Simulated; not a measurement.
`[F][Zn][CH2]BCl` + `[OH][GeH3]` → `ClBC[O][GeH3]` + `[F][ZnH]`  (substitution at a C–Zn bond)

Computed with an electronic-structure code on PBE0-D4/def2-TZVP structures; ΔE is electronic, products minus reactants. CCSD(T)/CBS is the MP2 limit (def2-TZVPP, def2-QZVPP) plus CCSD(T) − MP2 in def2-TZVPP, frozen cores. Functionals use def2-TZVPP. For Ge outer-core shells are correlated without core-valence functions, which leaves a few kJ/mol of doubt a bond. Scalar relativity is left out up to krypton. Each species was taken in one conformer, which may not be the lowest.

```tsv
species	B2PLYP energy (Eh)
`[F][Zn][CH2]BCl`	-2403.84161
`[OH][GeH3]`	-2154.25522
`ClBC[O][GeH3]`	-2678.47557
`[F][ZnH]`	-1879.57443
```

Task: Work out ΔE.

Result: ΔE = (-2678.47557) + (-1879.57443) − (-2403.84161) − (-2154.25522) = 0.04683 Eh = +29.4 kcal/mol. CCSD(T)/CBS gives +30.5 kcal/mol.

Largest T1 diagnostic among the species: 0.018.

In def2-TZVPP, CCSD(T) changes the Hartree–Fock value by +3.5 kcal/mol (the triples alone add +0.4 kcal/mol) and MP2 by +6.5 kcal/mol. The D4 term adds −0.9 kcal/mol with B3LYP and −0.5 kcal/mol with PBE0; it sums over pairs of atoms, weighted by their polarisabilities, and B3LYP, whose exchange is more repulsive, gets the larger term.

B3LYP here is the variant with VWN-RPA as its local correlation; programs differ in this.

Wall-clock times of runs on species here (3 to 11 atoms): PBE0-D4/def2-TZVPP single point (4 runs), 0.4 to 4 s each on 2 to 4 threads; CCSD(T)/def2-TZVPP single point (2 runs), 2.5 s to 3 min each on 4 threads. They ran on various AMD EPYC, Arm Neoverse and Intel Xeon processors. The hosts were shared, so the times are rough. The program was a development build.
